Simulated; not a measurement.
**Nudged elastic band run: ClGaH6Si**

input.yaml

```yaml
crystal:
  periodic: [false, false, false]
  atoms:
    - { symbol: Ga, position_ang: [-0.762881, -0.688857, -0.80196] }
    - { symbol: Si, position_ang: [0.572832, -0.485522, 1.190557] }
    - { symbol: H, position_ang: [-0.055205, -1.063509, -2.15311] }
    - { symbol: H, position_ang: [-2.329433, -0.699206, -0.741637] }
    - { symbol: H, position_ang: [0.564011, 2.195151, -1.119625] }
    - { symbol: Cl, position_ang: [-0.70916, 2.018592, -1.292883] }
    - { symbol: H, position_ang: [1.732534, 0.426412, 0.938782] }
    - { symbol: H, position_ang: [-0.163829, 0.085041, 2.352772] }
    - { symbol: H, position_ang: [1.151231, -1.788201, 1.627104] }
basis:
  gaussian: { orbitals: def2-mTZVP }
hamiltonian:
  xc: r2scanh
neb:
  order_check: false
  images: 5
  f_tol: 0.05
  max_iterations: 60
  spring: { min: 2.0, max: 10.0 }
  final_atoms:
    - { symbol: Ga, position_ang: [-1.03399044, -0.05390469, -1.555492] }
    - { symbol: Si, position_ang: [0.88219834, -0.12089793, 1.35403595] }
    - { symbol: H, position_ang: [0.08754595, -0.8489444, -2.28138057] }
    - { symbol: H, position_ang: [-2.2361895, -0.59872335, -0.73381061] }
    - { symbol: H, position_ang: [0.12535394, 0.32610772, 0.13693647] }
    - { symbol: Cl, position_ang: [-1.13817592, 2.05355705, -2.0528042] }
    - { symbol: H, position_ang: [2.23761685, 0.46234222, 1.26181338] }
    - { symbol: H, position_ang: [0.14749265, 0.379557, 2.53535651] }
    - { symbol: H, position_ang: [0.92824812, -1.59919262, 1.33534508] }
  initial_path:
    images:
      - { positions_ang: [[-0.762881, -0.688857, -0.80196], [0.572832, -0.485522, 1.190557], [-0.055205, -1.063509, -2.15311], [-2.329433, -0.699206, -0.741637], [0.564011, 2.195151, -1.119625], [-0.70916, 2.018592, -1.292883], [1.732534, 0.426412, 0.938782], [-0.163829, 0.085041, 2.352772], [1.151231, -1.788201, 1.627104]] }
      - { positions_ang: [[-0.77544889, -0.59944919, -0.90719057], [0.6212327, -0.33031654, 1.16342403], [-0.03074593, -1.1269813, -2.15240309], [-2.31427065, -0.7254766, -0.7620924], [0.37465244, 1.82565721, -0.81887608], [-0.67259731, 2.06494688, -1.35664566], [1.86375647, 0.4119102, 1.01677493], [-0.08208135, 0.17423623, 2.36147296], [1.01560253, -1.6946259, 1.45553589]] }
      - { positions_ang: [[-0.78801679, -0.51004138, -1.01242114], [0.6696334, -0.17511108, 1.13629107], [-0.00628686, -1.1904536, -2.15169618], [-2.29910831, -0.75174719, -0.7825478], [0.18529388, 1.45616342, -0.51812717], [-0.63603462, 2.11130177, -1.42040832], [1.99497894, 0.39740841, 1.09476786], [-0.0003337, 0.26343146, 2.37017391], [0.87997406, -1.6010508, 1.28396777]] }
      - { positions_ang: [[-0.80058468, -0.42063356, -1.11765171], [0.71803409, -0.01990562, 1.1091581], [0.01817221, -1.2539259, -2.15098928], [-2.28394596, -0.77801779, -0.8030032], [-0.00406467, 1.08666963, -0.21737825], [-0.59947194, 2.15765665, -1.48417098], [2.12620141, 0.38290661, 1.17276079], [0.08141395, 0.35262668, 2.37887487], [0.74434559, -1.5074757, 1.11239966]] }
      - { positions_ang: [[-0.8783866, -0.29839061, -1.26359848], [0.77275551, -0.05356972, 1.19078405], [0.04129679, -1.11893207, -2.19445304], [-2.26802714, -0.71825298, -0.779939], [0.03907486, 0.83314899, -0.09927335], [-0.77903993, 2.12295678, -1.67371539], [2.16333989, 0.40938515, 1.20244499], [0.10344018, 0.36160346, 2.43103541], [0.80564643, -1.53804801, 1.1867148]] }
      - { positions_ang: [[-0.95618852, -0.17614765, -1.40954524], [0.82747692, -0.08723382, 1.27241], [0.06442137, -0.98393824, -2.23791681], [-2.25210832, -0.65848817, -0.75687481], [0.0822144, 0.57962836, 0.01883156], [-0.95860793, 2.08825692, -1.86325979], [2.20047837, 0.43586368, 1.23212919], [0.12546642, 0.37058023, 2.48319596], [0.86694728, -1.56862031, 1.26102994]] }
      - { positions_ang: [[-1.03399044, -0.05390469, -1.555492], [0.88219834, -0.12089793, 1.35403595], [0.08754595, -0.8489444, -2.28138057], [-2.2361895, -0.59872335, -0.73381061], [0.12535394, 0.32610772, 0.13693647], [-1.13817592, 2.05355705, -2.0528042], [2.23761685, 0.46234222, 1.26181338], [0.14749265, 0.379557, 2.53535651], [0.92824812, -1.59919262, 1.33534508]] }
```

Launched with:

```bash
$ dft run input.yaml --threads 4 --pin off --max-ram 5120MiB --backend cpu --events-out ev --progress --plain --runs-dir out
```

Output, in part (warnings, iteration lines, the closing report on the highest movable image, with atoms numbered from 0):

```
NEB end point (image 0): max|allowed force component| = 1.434e-2 eV/Å (the criterion of neb.relax_end_points is 1.000e-2)
NEB end point (image 6): max|allowed force component| = 1.865e-2 eV/Å (the criterion of neb.relax_end_points is 1.000e-2)
NEB iter   1: max|band force component| = 3.173e0 eV/Å  barrier→ = 0.5731 eV  barrier← = 1.7920 eV  Δτ_max = 0.2000 Å  (166 SCF iters)
NEB iter   2: max|band force component| = 1.511e0 eV/Å  barrier→ = 0.4397 eV  barrier← = 1.6586 eV  Δτ_max = 0.2000 Å  (139 SCF iters)
NEB iter   3: max|band force component| = 6.050e-1 eV/Å  barrier→ = 0.4558 eV  barrier← = 1.6747 eV  Δτ_max = 0.2000 Å  (135 SCF iters)
NEB iter   4: max|band force component| = 1.836e0 eV/Å  barrier→ = 0.4891 eV  barrier← = 1.7080 eV  Δτ_max = 0.0967 Å  (141 SCF iters)
NEB iter   5: max|band force component| = 4.717e-1 eV/Å  barrier→ = 0.4067 eV  barrier← = 1.6255 eV  CI = image 4  Δτ_max = 0.0653 Å  (134 SCF iters)
NEB iter   6: max|band force component| = 2.228e-1 eV/Å  barrier→ = 0.4075 eV  barrier← = 1.6263 eV  CI = image 4  Δτ_max = 0.0447 Å  (130 SCF iters)
NEB iter   7: max|band force component| = 1.411e-1 eV/Å  barrier→ = 0.4033 eV  barrier← = 1.6222 eV  CI = image 4  Δτ_max = 0.0128 Å  (125 SCF iters)
NEB iter   8: max|band force component| = 6.183e-2 eV/Å  barrier→ = 0.4021 eV  barrier← = 1.6210 eV  CI = image 4  Δτ_max = 0.0140 Å  (117 SCF iters)
NEB iter   9: max|band force component| = 2.751e-2 eV/Å  barrier→ = 0.4017 eV  barrier← = 1.6206 eV  CI = image 4  Δτ_max = 0.0000 Å  (237 SCF iters)
Total energy: -72872.95941925 eV, -2678.0318635914 hartree
Atom 0 at    -0.754143    -0.457445    -1.026705 Å, force    -0.001120     0.004364    -0.008721 eV/Å
Atom 1 at     0.658076    -0.163900     1.061771 Å, force     0.011204    -0.003565     0.009906 eV/Å
Atom 2 at     0.093592    -1.052085    -2.180647 Å, force     0.003116     0.000319    -0.000933 eV/Å
Atom 3 at    -2.236678    -0.662621    -0.620385 Å, force    -0.002298    -0.004064    -0.001274 eV/Å
Atom 4 at     0.013189     1.126631    -0.311730 Å, force    -0.008163     0.006039    -0.004417 eV/Å
Atom 5 at    -0.564299     2.023971    -1.393494 Å, force     0.000218    -0.005643     0.007567 eV/Å
Atom 6 at     2.001277     0.467624     0.989574 Å, force    -0.002219    -0.004556    -0.000790 eV/Å
Atom 7 at    -0.070925     0.351000     2.247986 Å, force     0.005518     0.004786    -0.003879 eV/Å
Atom 8 at     0.860011    -1.633274     1.233631 Å, force    -0.006256     0.002320     0.002540 eV/Å
Dipole moment:     0.055364    -0.218032     0.137337 e Å
```

The forces met the threshold. Neighbouring images differ by up to 1.3 eV, so the band resolves the path poorly. Another band between the same ends (5 images) ends at a top of the same energy, where a vibrational analysis finds 1 clearly imaginary mode. The orbitals stay closed-shell, which can raise the energy where a bond breaks towards radicals; this wasn't checked here.

Final band (atoms are numbered from 1 in the order of the input):

| image | path coordinate (Å) | energy (kJ/mol) | Ga1–Si2 (Å) | H5–Cl6 (Å) | Ga1–Cl6 (Å) |
| --- | --- | --- | --- | --- | --- |
| 0 | 0.00 | 0.0 | 2.41 | 1.30 | 2.75 |
| 1 | 0.86 | 6.6 | 2.42 | 1.30 | 2.74 |
| 2 | 1.33 | 20.2 | 2.44 | 1.32 | 2.76 |
| 3 | 1.68 | 30.8 | 2.47 | 1.37 | 2.66 |
| 4 | 1.97 | 38.8 | 2.54 | 1.52 | 2.52 |
| 5 | 2.34 | 3.7 | 2.69 | 1.86 | 2.37 |
| 6 | 3.66 | -117.6 | 3.48 | 3.06 | 2.17 |

Time of the run: 3.1 min on 4 threads of Arm Neoverse N1 (shared host), peak memory 0.25 GiB.
